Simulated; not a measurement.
Rb4+, configuration [Ar] 3d10 4s2 4p3. Calculated with a radial shooting solver on a logarithmic mesh with Libxc functionals: Dirac Kohn-Sham, SOGGA, spin-unpolarised, spherical densities, finite nucleus; open shells fill j = l - 1/2 first; Fermi nuclear charge, rms radius 4.2036 fm.

Spin-orbit splittings of the eigenvalues, e(l+1/2) - e(l-1/2), with zeta = 2 splitting/(2l+1) and mean radii in bohr:

| shell | occ. | splitting (eV) | zeta (eV) | <r> j=l-1/2 | <r> j=l+1/2 |
|---|---|---|---|---|---|
| 2p | 6 | 60.74 | 40.49 | 0.1523 | 0.1564 |
| 3p | 6 | 9.153 | 6.102 | 0.5111 | 0.5215 |
| 3d | 10 | 1.561 | 0.6242 | 0.5206 | 0.5243 |
| 4p | 3 | 1.183 | 0.7884 | 1.500 | 1.524 |
| 4d | 0 | 0.1339 | 0.05356 | 1.978 | 1.986 |

Run time: the run behind this took 0.12 s (wall time) on one thread (processor not recorded).
